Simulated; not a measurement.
A made-up structure of C₂FSi, doublet:

F1  (0.066, 0.106, 1.831)
C2  (-0.004, -0.023, 0.378)
C3  (-0.382, -0.927, -0.716)
Si4  (0.319, 0.844, -1.493)
(Å)

It is relaxed with PBE-D4/def2-SVP and then PBE0-D4/def2-TZVP. Atoms count as bonded within 1.22 times the sum of their covalent radii (H–H: 0.88 Å). The end point is not checked to be a true minimum.

(1) Does its bonding change? (Judge from chemistry; the calculation decides.)

Answers

(1) The calculation gives: No: no bond forms or breaks.

Where it ends: The first stage lowers the energy by 1.13 eV in 7 steps. It ends as C₂FSi ([F][C]1[C][Si]1):
```xyz
4
angstrom
F 0.0593 0.0944 1.6348
C -0.0038 -0.0203 0.3377
C -0.3406 -0.8274 -0.6396
Si 0.2850 0.7532 -1.3329
```

Labels in which every atom is bracketed show which atoms are joined, not bond orders.

For scale, one of the runs: PBE0-D4/def2-TZVP relaxation, 130 basis functions, launched by `dft run in.yaml --threads 2 --pin off --events-out ev --progress --plain --max-ram 4352MiB`. The run took about 19 s on 2 CPU threads of an Arm Neoverse V2 (shared host).
